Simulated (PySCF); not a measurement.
## TDDFT excited states: C3H2ClNSe

Compound: C₃H₂ClNSe.
SMILES: `ClC1=N[Se]C=C1`

Method: TDDFT CAM-B3LYP/def2-SVPD, vertical, gas phase, core orbitals frozen in the response (PySCF). Geometry: PBE0-D3(BJ)/def2-SVP; no solvent, vibrations or thermal averaging. The CAM-B3LYP/def2-SVPD calculation is non-relativistic and has no spin–orbit coupling, an omission that weighs most on selenium.

**Question.** Predict the UV-vis stick spectrum at this level.

**Answer.** 

```csv
state,E (eV),E (hartree),f,|μ| (D),symmetry,"main configurations (H = HOMO, L = LUMO)"
S1,4.92,0.1808,0.0000,0.05,–,H→L+1 (90%)
S2,5.09,0.1870,0.150,2.78,A′,H→L (92%)
S3,5.69,0.2090,0.0009,0.21,–,H-2→L (91%)
S4,6.03,0.2216,0.022,0.97,A′,H-1→L (90%)
S5,6.13,0.2253,0.0006,0.16,–,H-1→L+1 (90%)
S6,6.64,0.2439,0.0070,0.53,A″,H→L+2 (79%)
S7,6.75,0.2480,0.071,1.66,A′,H-2→L+1 (79%)
S8,6.90,0.2535,0.0062,0.49,A″,"H-3→L (48%), H→L+3 (36%)"
S9,6.97,0.2561,0.030,1.06,A″,"H→L+3 (53%), H-3→L (37%)"
S10,7.22,0.2653,0.116,2.06,A′,H→L+4 (75%)
```

Triplets, Tamm–Dancoff:

```csv
state,E (eV),λ (nm),"main configurations (H = HOMO, L = LUMO)"
T1,3.81,325.2,H→L (96%)
T2,3.99,310.4,H-1→L (91%)
T3,4.46,277.9,H→L+1 (86%)
T4,5.05,245.5,H-2→L (86%)
```

The lowest singlet lies at 4.92 eV (252 nm, ultraviolet) and is dark (f under 0.0005); its leading configuration is HOMO→LUMO+1 (90%). The strongest level in the table is S2 at 5.09 eV (244 nm, f = 0.150). Löwdin shares by element: HOMO selenium 47%, carbon 23% or more, chlorine 15%; LUMO carbon 39% or more, selenium 20%, nitrogen 19% (atoms not listed hold the other 21%). The listed states span 2.30 eV, and the widest gap between neighbours is 0.60 eV (S2 to S3). The oscillator strengths of these states sum to 0.402; summed over the whole spectrum of an exact calculation they would give the number of electrons, 78 (Thomas–Reiche–Kuhn). Weighted by f, the mean energy of these states is 6.24 eV. All these states lie below the vertical ionisation energy of 9.37 eV (ΔSCF). Symmetry labels in Cs follow from the direction of the transition dipole and are given only for states with f of 0.002 or more. Singlets were solved by full linear response, triplets in the Tamm–Dancoff approximation.

On Arm Neoverse V2, one thread, shared host, this took 95 s wall.
